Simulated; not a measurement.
CH6OSSi2 (`O=C[SiH]([SiH3])S`). Charge 0, multiplicity 1.

Z-matrix (Å, degrees):
```
Si
C 1 1.933
S 1 2.126 2 104.3
Si 1 2.343 2 109.4 3 -121.0
H 1 1.490 2 106.8 3 120.2
O 2 1.205 1 122.0 3 5.8
H 2 1.114 1 118.6 3 -174.9
H 3 1.354 1 88.8 2 -3.3
H 4 1.486 1 109.3 2 56.6
H 4 1.486 1 109.3 2 176.5
H 4 1.489 1 110.3 2 -63.6
```

**Question.** What are the harmonic wavenumbers in cm⁻¹ at PBE0-D4/def2-TZVP (finite differences of forces, unscaled)? (An estimate is asked.)

**Answer.** The calculation gave: 67, 92, 111, 148, 173, 295, 371, 434, 472, 499, 540, 590, 709, 733, 814, 862, 915, 933, 935, 1373, 1771, 2194, 2214, 2229, 2238, 2610, 2858.

**Question.** Is this a minimum?

**Answer.** Yes, all 27 modes are real.

**Question.** Give the ideal-gas thermochemistry at 298.15 K and 1 bar (rigid rotor, harmonic oscillator; point group C1, symmetry number 1).

**Answer.** Zero-point energy 162.6 kJ/mol; H(298) − E = 188.0 kJ/mol; entropy 385.7 J/(mol·K), of which translation 168.8, rotation 119.2, vibration 97.7; G(298) − E = 73.0 kJ/mol. Modes under 100 cm⁻¹ are hindered rotations or soft bends, so the harmonic entropy is rough.

**Question.** And at 400, 500, 600, 800 and 1000 K?

**Answer.** 
| T (K) | H − E (kJ/mol) | S (J/mol/K) | G − E (kJ/mol) |
| --- | --- | --- | --- |
| 400 | 202.4 | 427.3 | 31.5 |
| 500 | 218.4 | 463.0 | -13.0 |
| 600 | 235.9 | 494.7 | -61.0 |
| 800 | 274.0 | 549.4 | -165.5 |
| 1000 | 315.4 | 595.6 | -280.2 |

Wall-clock times of runs on this molecule (11 atoms): PBE0-D4/def2-TZVP relaxation, 21 s; PBE0-D4/def2-TZVP vibrational analysis, 1.7 min. They ran on 4 threads of Intel Xeon Platinum 8488C. The hosts were shared with other jobs. The program was a development build.
